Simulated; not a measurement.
Reactions of C$_{3}$H$_{5}$Ga, SMILES `C#[C][GaH][CH3]`.

Computed with an electronic-structure code on PBE0-D4/def2-TZVP structures; ΔE is electronic, products minus reactants. CCSD(T)/CBS is the MP2 limit (def2-TZVPP, def2-QZVPP) plus CCSD(T) − MP2 in def2-TZVPP, frozen cores. This one scheme is used for every species, atoms too. DFT in def2-TZVPP. Open shells (•) are unrestricted, without spin–orbit coupling. Spin–orbit coupling would lower the free atoms: a little for C, Cl; clearly for Ga. Elements past krypton have def2 core potentials. For Ga, Te outer-core shells are correlated without core-valence functions, so the limit isn't a true one: a few kJ/mol of doubt a bond, and 10 to 20 or more in all where bonds break to atoms. Scalar relativity is left out up to krypton. One conformer a species, not always the lowest. Close contacts that the SMILES don't draw, and that count in the energies: O···Ga 2.20 Å in `[CH3][GaH][O]CO`.

```tsv
reaction	MP2/CBS(def2) (kJ/mol)	PBE-D4 (kJ/mol)	PBE0-D4 (kJ/mol)	r2SCAN-D4 (kJ/mol)	CCSD(T)/CBS(def2) (kJ/mol)
`C#[C][GaH][CH3]` → 3 C• + Ga• + 5 H•	3426	3417	3365	3367	3365
`C#[C][GaH][CH3]` + `O=CB(F)F` → `[CH3][GaH][CH]=O` + `C#CB(F)F`	13	-2	5	2	12
`C#[C][GaH][CH3]` + `F[SiH](F)F` → `C#C[Si](F)(F)F` + `[CH3][GaH2]`	17	7	7	6	14
`C#[C][GaH][CH3]` + Cl• → `C#[C][Ga][CH3]`• + HCl	-94	-108	-97	-100	-84
`C#[C][GaH][CH3]` + H₂ → `C#[C][GaH2]` + CH₄	-21	-30	-33	-31	-27
`C#[C][GaH][CH3]` → `C#[C][Ga][CH3]`• + H•	358	337	342	343	367
`C#[C][GaH][CH3]` + `FC(F)(F)[TeH]` → `C[Te]C(F)(F)F` + `C#[C][GaH2]`	20	22	23	23	21
`C#[C][GaH][CH3]` + `FC1N[SiH2]1` → `CN1[SiH2]C1F` + `C#[C][GaH2]`	67	55	56	59	64
`C#[C][GaH][CH3]` + `OCO` → `[CH3][GaH][O]CO` + acetylene	-34	-30	-29	-38	-34
`C#[C][GaH][CH3]` + `C=N` → `C=[N][GaH][CH3]` + acetylene	14	9	15	10	16
```

Largest T1 diagnostic: 0.015, for `[CH3][GaH][CH]=O`.

Wall-clock times of runs on species here (2 to 12 atoms): PBE-D4/def2-TZVPP single point (21 runs), 0.1 to 10 s each on 2 to 4 threads; r2SCAN-D4/def2-TZVPP single point (21 runs), 0.2 to 21 s each on 2 to 4 threads; MP2/def2-QZVPP single point (15 runs), 4.2 to 32 s each on 2 to 4 threads, plus one NVIDIA H100 GPU for one of the runs; PBE0-D4/def2-TZVP vibrational analysis (18 runs), 0.15 s to 4.9 min each on 2 to 4 threads. They ran on various AMD EPYC, Arm Neoverse and Intel Xeon processors (where recorded). Some hosts and some GPUs were shared, so the times are rough. The program was a development build.
